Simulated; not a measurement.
PBE against PBE0 for [H5OSi2]+. Each level is taken at its own relaxed geometries (where no basis is named, def2-TZVP; DFT functionals carry a dispersion term only where D3 is named).

The structure compared is the lowest at PBE0 among those that both levels reach and that pass the checks made (modes over 15 cm⁻¹, clear bonding, no singlet with degenerate open orbitals and, where defined, T1 under 0.022 for singlets or 0.03 for open shells and <S²> within 0.1 of the pure value). Its geometry at PBE:

```xyz
8

Si     1.7291    -0.3875     0.2935
O      0.2499     0.0872     0.1558
Si    -1.4342     0.3310    -0.2359
H      2.1879    -1.5672    -0.4778
H      2.6133     0.3768     1.2019
H     -1.4600     1.6991    -0.8061
H     -1.7716    -0.7389    -1.2062
H     -2.1142     0.1995     1.0748
```
Charge +1, spin multiplicity 1.

| quantity | PBE | r2SCAN | PBE0 |
|---|---|---|---|
| shortest O–Si bond of the singlet (Å) | 1.560 | 1.546 | ___ |
| longest O–Si bond of the singlet (Å) | 1.746 | 1.726 | ___ |
| mean Si–H bond of the singlet (Å) | 1.482 | 1.470 | ___ |
| highest mode of the singlet (cm⁻¹) | 2281 | 2351 | ___ |
| harmonic zero-point energy of the singlet (kcal/mol) | 27.85 | 28.81 | ___ |

Estimate the withheld PBE0 values from the levels shown.


- shortest O–Si bond of the singlet (Å), PBE0: 1.542
- longest O–Si bond of the singlet (Å), PBE0: 1.726
- mean Si–H bond of the singlet (Å), PBE0: 1.472
- highest mode of the singlet (cm⁻¹), PBE0: 2353
- harmonic zero-point energy of the singlet (kcal/mol), PBE0: 28.83

PBE − PBE0: shortest O–Si bond of the singlet (Å) +0.017; longest O–Si bond of the singlet (Å) +0.020; mean Si–H bond of the singlet (Å) +0.010; highest mode of the singlet (cm⁻¹) -72; harmonic zero-point energy of the singlet (kcal/mol) -0.97.

Singlets are unrestricted at PBE, r2SCAN, PBE0. Only some starts were tried; other isomers or loose complexes may lie lower. Multiplicity 3 is left out (unconverged or unlike at the two levels, or too high above the lowest end found). Modes are matched by rank, not by symmetry. 

PBE0 is itself an approximate functional, so these are differences between two approximations. Differences are taken before rounding.
Bonds are judged by distance (1.2 times the sum of covalent radii, 1.32 for bridging hydrogen, 1.5 where pieces are held stiffly; atoms across a flat four-ring of two O, N, S or halogen bridges, and doubly bridged s-block atoms, are not joined).
